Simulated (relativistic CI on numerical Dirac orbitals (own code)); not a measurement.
Forbidden transitions in Mt⁵⁰⁺

Calculated at this level of theory: Dirac-Coulomb-Breit CI, orbitals from a KLI potential per configuration, a model potential for QED, unscaled Slater integrals (own radial code, finite nucleus).

Configuration list (outside the closed core [Ar] 3d10): 4s2 4p6 4d10 4f13, 4s2 4p6 4d9 4f14, 4s2 4p6 4d10 4f12 5s, 4s2 4p6 4d10 4f11 5s2, 4s2 4p6 4d10 4f12 5p, 4s2 4p5 4d10 4f14, 4s2 4p6 4d10 4f11 5s 5p, 4s2 4p6 4d9 4f13 5s, 4s2 4p6 4d10 4f12 5d, 4s2 4p6 4d9 4f12 5s2, 4s2 4p6 4d10 4f11 5s 5d, 4s2 4p6 4d8 4f14 5s, 4s 4p6 4d10 4f14, 4s2 4p6 4d10 4f12 5f, 4s2 4p6 4d9 4f13 5p, 4s2 4p6 4d8 4f14 5p. Levels of other configurations are missing.

```csv
λ vac (Å),Lower,Upper,Type,A (s⁻¹),log gf
14.971,4s2 4p6 4d10 4f13 2F°_5/2 [2],4s2 4p6 4d10 4f11 5s2 2G°_7/2 [120],E2,9.93e+04,-7.57
15.165,4s2 4p6 4d10 4f13 2F°_7/2 [1],4s2 4p6 4d10 4f11 5s2 2D°_5/2 [100],E2,1.52e+05,-7.50
279.19,4s2 4p6 4d10 4f12 5s 4H_13/2 [3],4s2 4p6 4d10 4f12 5s 2I_13/2 [18],M1,9.37e+04,-4.81
292.27,4s2 4p6 4d10 4f12 5s 2H_11/2 [4],4s2 4p6 4d10 4f12 5s 2I_11/2 [19],M1,8.77e+04,-4.87
292.41,4s2 4p6 4d10 4f12 5s 4P_3/2 [20],4s2 4p6 4d10 4f12 5s 2S_1/2 [26],M1,5.72e+05,-4.83
303.10,4s2 4p6 4d10 4f12 5s 2P_1/2 [21],4s2 4p6 4d10 4f12 5s 2S_1/2 [26],M1,2.93e+05,-5.09
314.94,4s2 4p6 4d10 4f11 5s2 4I°_15/2 [89],4s2 4p6 4d10 4f11 5s2 2K°_15/2 [108],M1,2.20e+05,-4.28
329.52,4s2 4p6 4d10 4f12 5s 2D_3/2 [8],4s2 4p6 4d10 4f12 5s 2P_1/2 [21],M1,1.70e+05,-5.26
335.41,4s2 4p6 4d10 4f12 5s 4F_5/2 [14],4s2 4p6 4d10 4f12 5s 2D_3/2 [24],M1,4.29e+05,-4.54
338.75,4s2 4p6 4d10 4f12 5s 2D_5/2 [7],4s2 4p6 4d10 4f12 5s 4P_3/2 [20],M1,1.75e+05,-4.92
356.91,4s2 4p6 4d10 4f12 5s 4H_11/2 [10],4s2 4p6 4d10 4f12 5s 2H_9/2 [23],M1,4.67e+05,-4.05
363.10,4s2 4p6 4d10 4f12 5s 4F_9/2 [5],4s2 4p6 4d10 4f12 5s 2F_7/2 [15],M1,2.05e+05,-4.49
364.41,4s2 4p6 4d10 4f11 5s2 2H°_11/2 [94],4s2 4p6 4d10 4f11 5s2 4G°_9/2 [110],M1,3.06e+05,-4.21
372.27,4s2 4p6 4d10 4f12 5s 4H_9/2 [11],4s2 4p6 4d10 4f12 5s 4H_7/2 [22],M1,4.36e+05,-4.14
373.09,4s2 4p6 4d10 4f12 5s 2H_11/2 [4],4s2 4p6 4d10 4f12 5s 2G_9/2 [13],M1,3.86e+04,-5.09
375.90,4s2 4p6 4d10 4f12 5s 4F_9/2 [5],4s2 4p6 4d10 4f12 5s 2G_9/2 [13],M1,1.64e+05,-4.46
376.54,4s2 4p6 4d10 4f11 5s2 2G°_9/2 [91],4s2 4p6 4d10 4f11 5s2 4F°_7/2 [107],M1,3.58e+05,-4.22
380.70,4s2 4p6 4d10 4f13 2F°_7/2 [1],4s2 4p6 4d10 4f13 2F°_5/2 [2],M1,2.77e+05,-4.44
380.97,4s2 4p6 4d10 4f12 5s 4H_13/2 [3],4s2 4p6 4d10 4f12 5s 4H_11/2 [10],M1,4.07e+05,-3.97
382.95,4s2 4p6 4d10 4f12 5s 2F_7/2 [6],4s2 4p6 4d10 4f12 5s 4F_5/2 [14],M1,2.79e+05,-4.43
383.60,4s2 4p6 4d10 4f12 5s 4F_9/2 [5],4s2 4p6 4d10 4f12 5s 4F_7/2 [12],M1,8.77e+04,-4.81
387.09,4s2 4p6 4d10 4f12 5s 2D_3/2 [8],4s2 4p6 4d10 4f12 5s 4F_3/2 [17],M1,2.26e+05,-4.69
387.24,4s2 4p6 4d10 4f12 5s 2D_5/2 [7],4s2 4p6 4d10 4f12 5s 4P_5/2 [16],M1,2.23e+05,-4.52
388.86,4s2 4p6 4d10 4f12 5s 2G_9/2 [13],4s2 4p6 4d10 4f12 5s 2H_9/2 [23],M1,1.16e+05,-4.58
398.02,4s2 4p6 4d10 4f11 5s2 4I°_15/2 [89],4s2 4p6 4d10 4f11 5s2 4I°_13/2 [103],M1,4.84e+05,-3.79
398.18,4s2 4p6 4d10 4f12 5s 4F_7/2 [12],4s2 4p6 4d10 4f12 5s 4H_7/2 [22],M1,6.54e+04,-4.91
400.92,4s2 4p6 4d10 4f12 5s 2F_7/2 [6],4s2 4p6 4d10 4f12 5s 4F_7/2 [12],M1,1.30e+05,-4.60
401.76,4s2 4p6 4d10 4f11 5s2 2G°_9/2 [91],4s2 4p6 4d10 4f11 5s2 2H°_9/2 [105],M1,2.31e+05,-4.25
407.81,4s2 4p6 4d10 4f12 5s 2H_11/2 [4],4s2 4p6 4d10 4f12 5s 4H_9/2 [11],M1,3.54e+05,-4.05
414.59,4s2 4p6 4d10 4f12 5s 4F_3/2 [17],4s2 4p6 4d10 4f12 5s 2D_3/2 [24],M1,1.61e+05,-4.78
```

Terms are leading LS components. Brackets give the number of a level in order of energy, since labels repeat. The list gives strong lines, with weight on those to low levels, among the lowest 200 of 1940 levels, so that lines to higher ones, which can be the strongest, are missing. Levels whose partners in the same complex of configurations lie outside the list can be far off, and so can their lines. Rates are taken at the computed energies, electric ones in the length gauge.

At this charge energies of transitions that change n are usually good to better than 1 %, and those within a shell (Δn = 0) to a few per cent.

LS names give the leading component of a level, which can be under half, so a name can repeat, a term be missing and a line seem to break the LS rules.

The calculation behind this took 2 s (wall time) on one thread (processor not recorded).
